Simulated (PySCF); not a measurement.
TDDFT excited states: C6H16S2Zn

ZnMe2(dth), C6H16S2Zn (singlet state).
SMILES: `C[S]1CC[S](C)->[Zn]<-1([CH3])[CH3]`

Level of theory: TDDFT PBE0/def2-SVPD, vertical, gas phase, core orbitals frozen in the response (PySCF 2.14.0, density-fitted response routines). Isolated species at its PBE0-D3(BJ)/def2-SVP geometry, gas phase.

| state | E (eV) | λ (nm) | ν̃ (cm⁻¹) | f | \|μ\| (D) | main configurations (H = HOMO, L = LUMO) |
| --- | --- | --- | --- | --- | --- | --- |
| S1 | 5.43 | 228.1 | 43830 | 0.0035 | 0.41 | H→L+1 (84%) |
| S2 | 5.47 | 226.7 | 44120 | 0.012 | 0.78 | H-1→L+1 (74%), H-2→L+2 (8%) |
| S3 | 5.55 | 223.5 | 44730 | 0.0003 | 0.13 | H-1→L+2 (71%), H→L+1 (11%), H-2→L+1 (11%) |
| S4 | 5.60 | 221.5 | 45150 | 0.023 | 1.05 | H→L+2 (81%), H-1→L+1 (8%) |
| S5 | 5.64 | 219.9 | 45480 | 0.0089 | 0.64 | H→L (81%), H→L+2 (12%) |
| S6 | 5.70 | 217.6 | 45950 | 0.0008 | 0.19 | H-1→L (92%) |
| S7 | 5.97 | 207.8 | 48120 | 0.0000 | 0.03 | H→L+3 (65%), H→L+5 (17%), H→L+4 (12%) |
| S8 | 6.05 | 204.8 | 48820 | 0.036 | 1.25 | H-1→L+3 (23%), H-2→L+2 (22%), H→L+4 (18%) |
| S9 | 6.13 | 202.3 | 49430 | 0.0023 | 0.31 | H-2→L+1 (66%), H-1→L+2 (16%), H-1→L+4 (8%) |
| S10 | 6.14 | 202.1 | 49490 | 0.079 | 1.84 | H-2→L (34%), H→L+4 (23%), H-1→L+3 (21%) |
| S11 | 6.17 | 200.9 | 49790 | 0.019 | 0.90 | H-2→L+2 (27%), H-2→L (22%), H→L+4 (14%) |
| S12 | 6.32 | 196.2 | 50960 | 0.031 | 1.15 | H-1→L+3 (36%), H-2→L+2 (23%), H-2→L (18%) |
| S13 | 6.35 | 195.1 | 51250 | 0.0001 | 0.04 | H-1→L+4 (35%), H-1→L+5 (25%), H→L+5 (12%) |
| S14 | 6.36 | 194.9 | 51300 | 0.0064 | 0.51 | H→L+5 (26%), H→L+3 (26%), H→L+4 (18%) |
| S15 | 6.51 | 190.4 | 52520 | 0.028 | 1.07 | H-1→L+5 (35%), H-1→L+4 (24%), H-1→L+3 (16%) |

Triplets (Tamm–Dancoff): T1 5.16 eV, H-1→L+1 (54%), H-2→L+2 (20%); T2 5.17 eV, H-1→L+2 (59%), H-2→L+1 (17%), H→L+1 (8%); T3 5.39 eV, H→L+1 (80%); T4 5.43 eV, H→L+2 (50%), H→L (23%).

The lowest singlet lies at 5.43 eV (228 nm, ultraviolet) and is very weak; its leading configuration is HOMO→LUMO+1 (84%). The most intense listed level is S10 at 6.14 eV (202 nm, f = 0.079), 0.70 eV above S1. S9/S10 and S13/S14 lie within about 0.01 eV of each other in each set. For S1 the Löwdin share of zinc is 17% in HOMO and at most 6% in LUMO+1; for S10 the Löwdin share of zinc is at most 6% in HOMO-2 and at most 8% in LUMO. The oscillator strengths of these states sum to 0.251; summed over the whole spectrum of an exact calculation they would give the number of electrons, 114 (Thomas–Reiche–Kuhn). Orbital energies (eV): HOMO-3 -8.28, HOMO-2 -7.08, HOMO-1 -6.43, HOMO -6.22, LUMO 0.13, LUMO+1 0.17, LUMO+2 0.35. The listed states span 1.08 eV, and the widest gap between neighbours is 0.27 eV (S6 to S7). Only the lowest 15 singlets were computed, as vertical energies without vibronic structure.

The TDDFT PBE0/def2-SVPD run behind this (25 atoms in its input) needed 97 s on 2 threads of Intel Xeon at 2.6 GHz, with a peak memory of 2.2 GiB. The host was shared with other jobs, which can slow a run.
